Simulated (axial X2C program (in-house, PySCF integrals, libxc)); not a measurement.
Spin–orbit effects along a row: molecules with Br, HF

All values come from calculations with an in-house relativistic program for diatomic molecules, spin-free (one-electron X2C) or two-component (2c: spin–orbit coupling with atomic mean-field Coulomb and Gaunt terms, which also bring small scalar terms), in Dyall basis sets with cores contracted in-house; open shells are unrestricted.

Basis sets: At dyall-cv3z, Br dyall-cv3z, Br dyall-v3z, Dy dyall-cv3z, Lu dyall-cv3z, Ta dyall-v3z, Tb dyall-cv3z, W dyall-cv3z.

```json
{"molecule": "TbBr", "spin-free state": "M_S = 3, Λ = 2", "Re (Å)": "2.654", "ωe (cm⁻¹)": "218.7", "De (eV)": "6.35", "2c state": "Ω = 5", "Re 2c (Å)": "2.654", "ωe 2c (cm⁻¹)": "219.6", "De 2c (eV)": "n/a"}
{"molecule": "DyBr", "spin-free state": "M_S = 5/2, Λ = 5", "Re (Å)": "2.786", "ωe (cm⁻¹)": "183.9", "De (eV)": "3.23", "2c state": "Ω = 15/2", "Re 2c (Å)": "2.787", "ωe 2c (cm⁻¹)": "183.9", "De 2c (eV)": "3.05"}
{"molecule": "LuBr", "spin-free state": "?", "Re (Å)": "?", "ωe (cm⁻¹)": "?", "De (eV)": "?", "2c state": "?", "Re 2c (Å)": "?", "ωe 2c (cm⁻¹)": "?", "De 2c (eV)": "?"}
{"molecule": "TaBr", "spin-free state": "M_S = 2, Λ = 1", "Re (Å)": "2.508", "ωe (cm⁻¹)": "235.4", "De (eV)": "3.05", "2c state": "Ω = 1", "Re 2c (Å)": "2.506", "ωe 2c (cm⁻¹)": "235.5", "De 2c (eV)": "n/a"}
{"molecule": "WBr", "spin-free state": "M_S = 5/2, Λ = 0", "Re (Å)": "2.496", "ωe (cm⁻¹)": "238.4", "De (eV)": "n/a", "2c state": "Ω = 5/2", "Re 2c (Å)": "2.495", "ωe 2c (cm⁻¹)": "238.3", "De 2c (eV)": "n/a"}
{"molecule": "AtBr", "spin-free state": "M_S = 0, Λ = 0", "Re (Å)": "2.553", "ωe (cm⁻¹)": "259.0", "De (eV)": "0.64", "2c state": "Ω = 0", "Re 2c (Å)": "2.622", "ωe 2c (cm⁻¹)": "225.1", "De 2c (eV)": "0.11"}
```

(1) Estimate the 2c Re and ωe of LuBr as the mean of its neighbours in the table.

Each entry is the lowest single determinant of a limited PBE0 search at one distance. De goes to single-determinant-based atoms at the same level (for ions the charge split of lowest energy) and is withheld (n/a) where an atom does not fit its ground term or J level. Main or longest-lived isotopes. One determinant is a doubtful description, or other states lie close, for TbBr, DyBr, TaBr, WBr; these need not be ground states, and all values refer to the states named. Some open-shell Ω = 0 determinants are out of reach, so the Ω given for TbBr, TaBr need not be the lowest component. With several unpaired electrons the Ω given is that of one determinant, not necessarily of the lowest component.

Answers

(1) Re ≈ 2.646 Å, ωe ≈ 209.7 cm⁻¹. The HF runs give the row below, so the estimate misses by 0.031 Å and -3.7 cm⁻¹.

```tsv
molecule	spin-free state	Re (Å)	ωe (cm⁻¹)	De (eV)	2c state	Re 2c (Å)	ωe 2c (cm⁻¹)	De 2c (eV)
LuBr	M_S = 0, Λ = 0	2.615	213.2	4.30	Ω = 0	2.615	213.4	n/a
```

Timing: 12 timed runs behind this (inputs of 2 atoms) took 4 to 53 s of wall time each (median 22 s), on 1 to 2 threads of various Arm Neoverse processors (where recorded). Some hosts were shared, so the times are rough.
